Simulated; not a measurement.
Reactions of CH$_{6}$O$_{3}$Zr, SMILES `[CH3][Zr]([OH])([OH])[OH]`.

Program: an electronic-structure code. Geometries: PBE0-D4/def2-TZVP. ΔE: electronic, gas phase. CCSD(T)/CBS adds triple-zeta CCSD(T) − MP2 to the extrapolated MP2 energy (def2 sets, frozen cores). This one scheme is used for every species. Functionals use def2-TZVPP. def2 core potentials past Kr. For Br, Ga, I, Se, Zr outer-core shells are correlated without core-valence functions, which leaves a few kJ/mol of doubt a bond. Scalar relativity is left out up to krypton. One conformer a species, not always the lowest.

```csv
reaction,ωB97M-V (kJ/mol),HF/CBS(def2) (kJ/mol),MP2/CBS(def2) (kJ/mol),CCSD/CBS(def2) (kJ/mol),CCSD(T)/CBS(def2) (kJ/mol)
`[CH3][Zr]([OH])([OH])[OH]` + `Cl[SiH2]BBr` → `[OH][Zr]([OH])([OH])[Br]` + `CB[SiH2]Cl`,-133,-153,-127,-128,-125
`[CH3][Zr]([OH])([OH])[OH]` + `C[Se]CC=S` → `C[Se][Zr]([OH])([OH])[OH]` + `CCC=S`,-123,-146,-121,-124,-122
`[CH3][Zr]([OH])([OH])[OH]` + `CNBF` → `C[NH][Zr]([OH])([OH])[OH]` + `CBF`,35,35,32,35,34
`[CH3][Zr]([OH])([OH])[OH]` + `FC1C=C1S` → `[OH][Zr]([OH])([OH])[SH]` + `CC1=CC1F`,-146,-166,-147,-148,-147
`[CH3][Zr]([OH])([OH])[OH]` + `C[N](C)[GaH][Br]` → `C[N](C)[Zr]([CH3])([OH])[OH]` + `[OH][GaH][Br]`,51,55,52,55,52
`[CH3][Zr]([OH])([OH])[OH]` + `CC(F)I` → `[OH][Zr]([OH])([OH])[I]` + `CC(C)F`,-224,-256,-226,-223,-220
```

Largest T1 diagnostic: 0.017, for `[OH][Zr]([OH])([OH])[SH]`.

Wall times of runs on species here: PBE0-D4/def2-TZVP vibrational analysis (16 runs), 48 s to 3.1 min each. They ran on 2 to 8 threads of various AMD EPYC, Arm Neoverse and Intel Xeon processors (where recorded), plus one NVIDIA H100 GPU for one of the runs. Some shared hosts and GPUs; development build.
